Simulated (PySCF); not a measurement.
## ¹⁵N chemical shifts

PySCF 2.14.0 with density-fitted response routines calculation with σ from GIAO-PBE0/pcSseg-1 and coordinates at the GFN2-xTB level; one averaged value for each set of equivalent atoms, one conformer, in vacuum, relativity neglected.

Shieldings were converted by a linear fit to measured shifts: ¹⁵N (scatter 6.3 ppm rms vs CH3NO2, solution or neat liquid). A few per cent of atoms miss by over 2 rms, more outside the fitted compound classes.

(1) Give the ¹⁵N shifts of `C#Cc1cnn(C)n1`, `C=Cc1cncnn1`, `Cc1cnnnc1C#N`, `Cc1c[nH]nc1C#N`.

(2) Match the shifts -62.6, -272.5, -301.8, -399.2 ppm to `FC(F)(F)C[SiH2]N[SiH3]`, `CCOCO[Si@@H]([SiH3])C#N`, `C=C[Si@@H](OC)[SiH2]C(N)=O`, `C#CN=C=S`.

Answers

(1) 
| compound | environment | δ (ppm) |
| --- | --- | --- |
| [CH:1]#[C:2][c:3]1[cH:4][n:5][n:6]([CH3:7])[n:8]1 | N8: pyridine-type nitrogen of an azole | -49.6 |
| [CH:1]#[C:2][c:3]1[cH:4][n:5][n:6]([CH3:7])[n:8]1 | N5: pyridine-type nitrogen of an azole | -55.0 |
| [CH:1]#[C:2][c:3]1[cH:4][n:5][n:6]([CH3:7])[n:8]1 | N6: pyrrole-type ring nitrogen | -146.1 |
| [CH2:1]=[CH:2][c:3]1[cH:4][n:5][cH:6][n:7][n:8]1 | N8: pyridine-type ring nitrogen | 47.1 |
| [CH2:1]=[CH:2][c:3]1[cH:4][n:5][cH:6][n:7][n:8]1 | N7: pyridine-type ring nitrogen | 12.0 |
| [CH2:1]=[CH:2][c:3]1[cH:4][n:5][cH:6][n:7][n:8]1 | N5: pyridine-type ring nitrogen | -87.1 |
| [CH3:1][c:2]1[cH:3][n:4][n:5][n:6][c:7]1[C:8]#[N:9] | N5: pyridine-type ring nitrogen | 87.2 |
| [CH3:1][c:2]1[cH:3][n:4][n:5][n:6][c:7]1[C:8]#[N:9] | N4: pyridine-type ring nitrogen | 16.2 |
| [CH3:1][c:2]1[cH:3][n:4][n:5][n:6][c:7]1[C:8]#[N:9] | N6: pyridine-type ring nitrogen | 11.5 |
| [CH3:1][c:2]1[cH:3][n:4][n:5][n:6][c:7]1[C:8]#[N:9] | N9: nitrile nitrogen | -79.5 |
| [CH3:1][c:2]1[cH:3][nH:4][n:5][c:6]1[C:7]#[N:8] | N5: pyridine-type nitrogen of an azole | -58.6 |
| [CH3:1][c:2]1[cH:3][nH:4][n:5][c:6]1[C:7]#[N:8] | N8: nitrile nitrogen | -95.6 |
| [CH3:1][c:2]1[cH:3][nH:4][n:5][c:6]1[C:7]#[N:8] | N4: pyrrole-type ring nitrogen | -189.0 |

(2) -62.6: CCOCO[Si@@H]([SiH3])C#N (nitrile nitrogen); -272.5: C=C[Si@@H](OC)[SiH2]C(N)=O (amide-type nitrogen); -301.8: C#CN=C=S (heterocumulene nitrogen); -399.2: FC(F)(F)C[SiH2]N[SiH3] (nitrogen bonded to 2 Si, H).

Cost: 8 timed runs behind this (PBE0/pcSseg-1 NMR shielding; inputs of 6 to 20 atoms) took 5.4 s to 3.1 min of wall time each (median 30 s), on one thread of various AMD EPYC, Arm Neoverse and Intel Xeon processors (where recorded). Some hosts were shared, so the times are rough.
